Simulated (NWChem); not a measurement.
```tsv
	SMILES	formula	geometry optimised at
A	[NH2][Al]([Cl])[OH]	AlNH3OCl	B3LYP/6-31G* (spherical d)
B	CO[Se]Cl	CH3ClOSe	PBE0/def2-SVP
C	OCB(F)F	CH3BF2O	PBE0/def2-SVP
D	F/C=C\[SiH3]	C2H5FSi	PBE0/def2-SVP
```

**Question.** Rank by vertical ionisation energy (ΔSCF), lowest first, as NWChem gives it at CAM-B3LYP/6-31G*. Flexible species stand in one conformer each, which need not be the lowest.

**Answer.** B (9.15 eV), D (9.87 eV), A (10.13 eV), C (10.69 eV)
